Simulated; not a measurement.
Species: Re8+. Configuration: [Kr] 4d9 4f14 5s2 5p6 (not the ground configuration). All-electron calculation, non-relativistic Kohn-Sham, PBE, spin-polarised, spherical densities, point nucleus; open shells are filled with parallel spins first (spin-orbit coupling, left out, can overturn this in heavy ions); relativity is left out, which matters for an element this heavy. Program: a radial shooting solver on a logarithmic mesh with Libxc functionals.

Radial electron density D(r) = 4 pi r^2 rho(r):

| r (bohr) | D(r) (e/bohr) | spin D(r) |
|---|---|---|
| 0.001319 | 5.419 | -1.66e-07 |
| 0.001731 | 8.776 | -2.58e-07 |
| 0.002272 | 13.94 | -3.75e-07 |
| 0.003006 | 21.87 | -4.64e-07 |
| 0.003946 | 32.74 | -2.56e-07 |
| 0.005179 | 46.92 | 0.00000130 |
| 0.006798 | 63.57 | 0.00000845 |
| 0.008923 | 80.15 | 0.0000386 |
| 0.01171 | 92.43 | 0.000163 |
| 0.01537 | 96.34 | 0.000663 |
| 0.02018 | 92.10 | 0.00260 |
| 0.02649 | 87.89 | 0.00963 |
| 0.03477 | 96.00 | 0.0328 |
| 0.04563 | 117.8 | 0.0992 |
| 0.06038 | 133.3 | 0.263 |
| 0.07925 | 122.8 | 0.543 |
| 0.104 | 107.6 | 0.825 |
| 0.1365 | 116.9 | 0.770 |
| 0.1792 | 119.9 | 0.242 |
| 0.2352 | 85.72 | 0.0643 |
| 0.3088 | 66.89 | 1.18 |
| 0.4053 | 77.33 | 2.48 |
| 0.532 | 61.90 | 2.19 |
| 0.6983 | 31.50 | 0.952 |
| 0.9239 | 17.36 | 0.185 |
| 1.213 | 10.29 | 0.000951 |
| 1.592 | 3.403 | -0.00958 |
| 2.089 | 0.4711 | -0.00210 |
| 2.743 | 0.02150 | -0.000135 |
| 3.6 | 0.0002344 | -0.00000197 |

D(r) has 4 maxima, at r = 0.0150, 0.0618, 0.162, 0.415 bohr, and minima at 0.0265, 0.107, 0.301 bohr, inside which lie 1.95, 11.37, 30.42 electrons.

Cost: the calculation behind this took 0.15 s of wall time on one thread (processor not recorded).
